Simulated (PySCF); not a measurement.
## SMILES [NH3+][InH2-][CH3], CH$_{8}$InN: shieldings with and without spin–orbit coupling

Mapped SMILES: `[CH3:1][InH2-:2][NH3+:3]` (H(Xn): hydrogen on atom n).

Calculated values (PySCF 2.14 with density-fitted X2C routines): GIAO shieldings, PBE0/pcJ-1 (dyall-v2z on In), no solvent, finite nuclei, structure from PBE0-D3(BJ)/def2-SVP.

Equivalent atoms are averaged.

Isotropic shieldings, without relativity:
| atoms | σ (ppm) |
| --- | --- |
| In2 | 2868 |
| N3 | 248.5 |
| C1 | 201.9 |
| H(C1) | 31.94 |
| H(In2) | 26.78 |
| H(N3) | 30.40 |

Question: How do these values change with scalar relativity and with spin–orbit coupling?

Answer: 
```json
{"atoms": "In2", "place against the nearest atom past Zn": "itself", "scalar change": "-16", "spin change": "+799", "σ, full (ppm)": "3652"}
{"atoms": "N3", "place against the nearest atom past Zn": "bonded", "scalar change": "-0.5", "spin change": "+9.5", "σ, full (ppm)": "257.5"}
{"atoms": "C1", "place against the nearest atom past Zn": "bonded", "scalar change": "-4.6", "spin change": "-1.9", "σ, full (ppm)": "195.5"}
{"atoms": "H(C1)", "place against the nearest atom past Zn": "2 bonds away", "scalar change": "-0.22", "spin change": "-0.09", "σ, full (ppm)": "31.63"}
{"atoms": "H(In2)", "place against the nearest atom past Zn": "bonded", "scalar change": "-0.47", "spin change": "-2.31", "σ, full (ppm)": "24.00"}
{"atoms": "H(N3)", "place against the nearest atom past Zn": "2 bonds away", "scalar change": "+0.01", "spin change": "-0.01", "σ, full (ppm)": "30.40"}
```

Scalar change: spin-free X2C less non-relativistic. Spin change: spin–orbit X2C less spin-free X2C; at a heavy nucleus it also holds the spin-dependent field terms, which shield all compounds of the element alike (a few ppm at F already). Among H and C the largest spin change is at H(In2) (bonded): deshielded by 2.31 ppm, so its chemical shift rises against a spin-free estimate.

Question: How much does spin–orbit coupling lower the total energy, and what happens to the HOMO–LUMO gap?

Answer: With screened-nuclear spin–orbit coupling the energy falls by 19.9 eV, nearly all of it in the cores of the heavy atoms; the gap goes from 6.79 to 6.78 eV.

Cost: 3 timed runs behind this (PBE0/pcJ-1 In:dyall-v2z NMR shielding; inputs of 11 atoms) took 38 s to 2.1 min of wall time each, on one thread of Arm Neoverse V2. The hosts were shared with other jobs.
